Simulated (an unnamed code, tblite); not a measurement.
Forces on In(NHMe2)H3 (C2H10InN) at its PBE-D4/def2-SVP geometry. Total charge 0; singlet.

In the def2 sets In takes a core potential; there is no spin–orbit coupling. The xTB rows come from tblite.

GFN1-xTB (tblite), largest force 0.60 eV/Å:

```xyz
14
positions Å, forces eV/Å
In    0.696    1.782   -0.833    0.290    0.415   -0.207
N    -0.482   -0.115    0.090   -0.220    0.348   -0.133
C    -0.113   -0.332    1.496    0.182   -0.325    0.476
C    -0.296   -1.307   -0.749    0.133   -0.578   -0.109
H    -1.468    0.177    0.043    0.298   -0.437    0.166
H    -0.315    0.586    2.080    0.007   -0.460   -0.367
H     0.973   -0.543    1.558   -0.568    0.065   -0.041
H    -0.664   -1.186    1.952    0.217    0.462   -0.308
H    -0.852   -2.191   -0.361    0.231    0.527   -0.157
H    -0.629   -1.091   -1.782    0.085   -0.048    0.580
H     0.783   -1.560   -0.785   -0.561    0.106    0.059
H     0.179    2.942    0.382    0.122   -0.293   -0.315
H    -0.109    1.767   -2.394    0.197    0.010    0.402
H     2.296    1.070   -0.697   -0.413    0.208   -0.044
```

GFN2-xTB (tblite), largest force 0.54 eV/Å:

```
In -0.039 -0.301 0.133
N -0.021 -0.035 0.016
C 0.065 -0.120 0.040
C 0.063 -0.113 0.050
H 0.334 -0.251 0.083
H 0.066 -0.402 -0.341
H -0.518 0.116 -0.111
H 0.216 0.414 -0.253
H 0.225 0.454 -0.159
H 0.137 -0.029 0.512
H -0.505 0.189 0.061
H 0.145 -0.233 -0.330
H 0.217 0.059 0.364
H -0.384 0.251 -0.066
```

PBE0-D4/def2-TZVP (unnamed code), largest force 0.62 eV/Å:

```
In -0.045 -0.105 0.049
N -0.375 0.067 0.001
C 0.104 -0.077 0.228
C 0.077 -0.225 -0.112
H 0.584 -0.218 0.047
H 0.079 -0.442 -0.313
H -0.532 0.100 -0.069
H 0.255 0.421 -0.255
H 0.262 0.458 -0.169
H 0.146 -0.080 0.521
H -0.523 0.150 0.046
H 0.064 -0.143 -0.153
H 0.100 0.004 0.194
H -0.195 0.090 -0.017
```

Wall time with 14 atoms in the input: PBE0-D4/def2-TZVP single point in the unnamed code, 4.5 s on 4 threads, on Arm Neoverse V1. The hosts were shared with other jobs. The unnamed code was a development build.
